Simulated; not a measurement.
Values are calculated unless marked as measured or tabulated.
Question: The mean radii <r> (bohr) of the occupied orbitals of an atom or ion are listed with their occupations. Level of theory: scalar-relativistic Kohn-Sham, Slater X-alpha with alpha = 0.763, spin-unpolarised, spherical densities, finite nucleus; Fermi nuclear charge, rms radius of each element as measured or else 0.836 A^(1/3) + 0.57 fm (a radial shooting solver on a logarithmic mesh with Libxc functionals).

orbital  occ.      <r>
1s          2  0.01554
2s          2  0.06537
2p          6  0.05963
3s          2   0.1686
3p          6   0.1709
3d         10   0.1549
4s          2   0.3697
4p          6   0.3947
4d         10   0.4132
4f         14   0.4268
5s          2   0.8062
5p          6   0.9163
5d         10    1.163
6s          2    1.997
6p          3    2.591

Name the element and its charge.

Answer: Z = 84, polonium, charge +1: Po+ in [Hg] 6p3. The 1s radius gives Z: for a bare nucleus <r> = (2 gamma + 1)/(2Z) with gamma = sqrt(1 - (Z/c)^2), 0.01536 bohr for Z = 84, and screening makes it slightly larger (0.01554 here). The occupations add up to 83, and the charge is Z minus that.

The run behind this took 0.19 s on one thread (processor not recorded).
